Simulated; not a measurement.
Values are calculated unless marked as measured or tabulated.
Neutral rhenium, configuration [Xe] 4f14 5d5 6s2. Code: a radial shooting solver on a logarithmic mesh with Libxc functionals. Model: Dirac Kohn-Sham, PBE, spin-unpolarised, spherical densities, point nucleus; open shells fill j = l - 1/2 first.

Unscreened Slater integrals over Kohn-Sham orbitals (hartree). Large and small components are both included.

integral             value
F0(5d5/2,5d5/2)    0.46050
F2(5d5/2,5d5/2)    0.22909
F4(5d5/2,5d5/2)    0.14820
F0(5d5/2,5d3/2)    0.47110
F2(5d5/2,5d3/2)    0.23479
G2(5d5/2,5d3/2)    0.23452
G4(5d5/2,5d3/2)    0.15195
F0(5d5/2,6s1/2)    0.34075
G2(5d5/2,6s1/2)    0.10062
F0(5d5/2,4f7/2)    0.61473
F2(5d5/2,4f7/2)    0.12975
F4(5d5/2,4f7/2)   0.059120
G1(5d5/2,4f7/2)   0.046504
G3(5d5/2,4f7/2)   0.040966
G5(5d5/2,4f7/2)   0.032031
F0(5d3/2,5d3/2)    0.48240
F2(5d3/2,5d3/2)    0.24137
F0(5d3/2,6s1/2)    0.34457
G2(5d3/2,6s1/2)   0.093841
F0(5d3/2,4f7/2)    0.63977
F2(5d3/2,4f7/2)    0.14105
G3(5d3/2,4f7/2)   0.045803
G5(5d3/2,4f7/2)   0.035706
F0(6s1/2,6s1/2)    0.29275
F0(6s1/2,4f7/2)    0.38725
G3(6s1/2,4f7/2)  0.0099097
F0(4f7/2,4f7/2)     1.5745
F2(4f7/2,4f7/2)    0.76491
F4(4f7/2,4f7/2)    0.48338
F6(4f7/2,4f7/2)    0.34877

Cost: the run behind this took 0.21 s (wall time) on one thread (processor not recorded).
